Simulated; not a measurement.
Kr V, 32 electrons, occupied as [Ar] 3d10 4s2 4p2 (the NIST ground configuration). All-electron calculation, Dirac Kohn-Sham, PBE, spin-unpolarised, spherical densities, finite nucleus; open shells fill j = l - 1/2 first; Fermi nuclear charge, rms radius 4.1884 fm. Program: a radial shooting solver on a logarithmic mesh with Libxc functionals.

Unscreened Slater integrals over Kohn-Sham orbitals (hartree). Large and small components are both included. Empty in this configuration: 4p3/2.

F0(4p1/2,4p1/2): 0.56763
F0(4p1/2,4s1/2): 0.59532
G1(4p1/2,4s1/2): 0.40606
F0(4p1/2,3d5/2): 0.72906
G3(4p1/2,3d5/2): 0.054521
F0(4p1/2,3d3/2): 0.72962
G1(4p1/2,3d3/2): 0.057825
F0(4p1/2,4p3/2): 0.56335
G2(4p1/2,4p3/2): 0.29986
F0(4s1/2,4s1/2): 0.62845
F0(4s1/2,3d5/2): 0.79529
G2(4s1/2,3d5/2): 0.071927
F0(4s1/2,3d3/2): 0.79595
G2(4s1/2,3d3/2): 0.071149
F0(4s1/2,4p3/2): 0.59022
G1(4s1/2,4p3/2): 0.39967
F0(3d5/2,3d5/2): 1.6540
F2(3d5/2,3d5/2): 0.79660
F4(3d5/2,3d5/2): 0.50213
F0(3d5/2,3d3/2): 1.6597
F2(3d5/2,3d3/2): 0.79898
G2(3d5/2,3d3/2): 0.79715
G4(3d5/2,3d3/2): 0.50248
F0(3d5/2,4p3/2): 0.71935
F2(3d5/2,4p3/2): 0.16459
G1(3d5/2,4p3/2): 0.056179
G3(3d5/2,4p3/2): 0.052730
F0(3d3/2,3d3/2): 1.6655
F2(3d3/2,3d3/2): 0.80143
F0(3d3/2,4p3/2): 0.71990
F2(3d3/2,4p3/2): 0.16359
G1(3d3/2,4p3/2): 0.055680
G3(3d3/2,4p3/2): 0.052265
F0(4p3/2,4p3/2): 0.55920
F2(4p3/2,4p3/2): 0.29798

The run behind this needed 0.08 s on one thread of Arm Neoverse V2. The host was shared with other jobs.
